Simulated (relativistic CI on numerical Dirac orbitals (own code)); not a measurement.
Method of calculation: Dirac-Coulomb-Breit CI, KLI orbitals optimised for each configuration, a model potential for QED, unscaled Slater integrals (own radial code, finite nucleus).

The strongest absorption lines from the ground level of an ion, among the configurations computed and to levels below about 113 eV (vacuum wavelength in Å, gf): 111.32 (0.0064), 115.19 (0.32), 121.08 (0.0051), 124.33 (0.013), 131.85 (0.13).

**Question.** Which ion is it?
A. Rn XV
B. Th XIX
C. Ra XIX
D. Ra XVII

**Answer.** D. Ra XVII has 72 electrons and the ground level 5s2 5p6 5d4 3P_0; the strongest line goes to 5s2 5p6 5d3 6p 3D°_1. The pattern of lines fixes the number of electrons, and along that sequence the line energies rise steadily with the charge (about as its square where n changes within one kind of shell, about linearly where n is kept but much faster in heavy ions where fine structure, which grows about as Z⁴, sets the gap, and irregularly where shells cross), which fixes Z. Configurations outside the model, such as inner-shell arrays, can give stronger lines. At this charge energies of transitions that change n are usually good to better than 1 %, and those within a shell (Δn = 0) to a few per cent. Terms inside the open d or f shell come out 10 to 20 % too wide with unscaled integrals.

LS names give the leading component of a level, which can be under half, so a name can repeat, a term be missing and a line seem to break the LS rules.

The calculation behind this took 3.9 s on one thread of Arm Neoverse N1. The host was shared, so the time is rough.
